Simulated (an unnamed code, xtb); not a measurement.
Relative energy of two structures of C3H7AlBN

Structure a: a singlet given by its coordinates. Structure b: `B[CH2][AlH][CH2]C#N`, a singlet. Both are isolated molecules in the gas phase, relaxed with PBE0-D3(BJ)/def2-SVP; the shapes shown needn't be the lowest conformers.

a (Å):

```xyz
13

C     0.8074    0.1451    0.4872
C    -0.0941   -0.7826   -0.0524
C    -1.1144    2.0108   -1.6810
Al   -1.2151    0.9811   -0.0380
B     0.8469    0.3970    1.9830
N    -1.1294   -1.1672   -0.4776
H     0.0886   -0.1865    2.7192
H     1.6133    1.2221    2.4194
H     1.5728    0.5153   -0.2049
H    -2.1353    1.1295    1.2313
H    -2.1037    2.0806   -2.1615
H    -0.7716    3.0403   -1.4875
H    -0.4222    1.5564   -2.4070
```

Close contacts (Å): C1–C2 1.40, C1–Al4 2.25, C1–B5 1.52, C2–Al4 2.09, C2–N6 1.18, C3–Al4 1.94, Al4–N6 2.19, C1–H9 1.10, C3–H11 1.10, C3–H12 1.10, C3–H13 1.10, Al4–H10 1.57, B5–H7 1.21, B5–H8 1.21.

b (Å):

```xyz
13

C     0.7192    1.0278    0.1560
C    -1.2494    1.9958    2.7193
C    -0.1257    2.1877    3.6054
Al   -0.3940    2.4336    0.9773
B    -0.3098    0.0610   -0.3995
N     0.8519    2.3714    4.2065
H    -0.8479   -0.7515    0.3238
H    -0.6949    0.1489   -1.5457
H     1.2608    0.6909    1.0593
H     1.3675    1.5550   -0.5603
H    -0.5136    3.8994    0.3957
H    -1.6022    0.9537    2.7653
H    -2.0741    2.6743    2.9854
```

Estimate E(b) − E(a) at the level CCSD(T)/def2-SVP + ΔMP2/def2-TZVPP.

Calculated at CCSD(T)/def2-SVP + ΔMP2/def2-TZVPP: E(b) − E(a) = +14.6 kJ/mol, so structure a lies lower.

How the difference moves with the method:

```json
{"level": "PBE0-D3(BJ)/def2-SVP", "geometry": "PBE0-D3(BJ)/def2-SVP", "E(b) − E(a) (kJ/mol)": "+18.8", "departure from the last row (kJ/mol)": "+4.2", "job, with rough time for the two": "optimisation, 1.9 min"}
{"level": "HF/def2-SVP", "geometry": "PBE0-D3(BJ)/def2-SVP", "E(b) − E(a) (kJ/mol)": "−11.5", "departure from the last row (kJ/mol)": "−26.2", "job, with rough time for the two": "part of the CCSD(T) run"}
{"level": "MP2/def2-SVP", "geometry": "PBE0-D3(BJ)/def2-SVP", "E(b) − E(a) (kJ/mol)": "+12.0", "departure from the last row (kJ/mol)": "−2.6", "job, with rough time for the two": "part of the CCSD(T) run"}
{"level": "CCSD(T)/def2-SVP", "geometry": "PBE0-D3(BJ)/def2-SVP", "E(b) − E(a) (kJ/mol)": "+8.3", "departure from the last row (kJ/mol)": "−6.4", "job, with rough time for the two": "single point"}
{"level": "CCSD(T)/def2-SVP + ΔMP2/def2-TZVPP", "geometry": "PBE0-D3(BJ)/def2-SVP", "E(b) − E(a) (kJ/mol)": "+14.6", "departure from the last row (kJ/mol)": "", "job, with rough time for the two": "single point, 25 s"}
```

HF/def2-SVP puts the two in the other order. The largest departure from CCSD(T)/def2-SVP + ΔMP2/def2-TZVPP is that of HF/def2-SVP, 26.2 kJ/mol. Levels run at GFN2-xTB geometries aren't shown. The last row adds to CCSD(T) the change of the MP2 difference between the two basis sets, here +6.4 kJ/mol.

With thermal terms from frequencies at re-optimised GFN2-xTB minima (ideal gas, soft modes damped towards free rotors, one conformer each, 298.15 K, 1 atm): on the last row, ΔE + ΔZPE = +11.8, ΔH = +11.3, ΔG = +12.4 kJ/mol.

The correlated steps freeze 10 core orbitals. Codes used: unnamed code, xtb 6.7.1; the last row on 2 threads of Intel(R) Xeon(R) 6975P-C (Granite Rapids) on a shared host.

Wall-clock times with 13 atoms in the input: unnamed code (10 runs), 0.14 to 78 s each. They ran on 2 threads of Intel Xeon 6975P-C (Granite Rapids). Each time covers all that its run computed. The machines were shared with other jobs. The unnamed code was a development build.
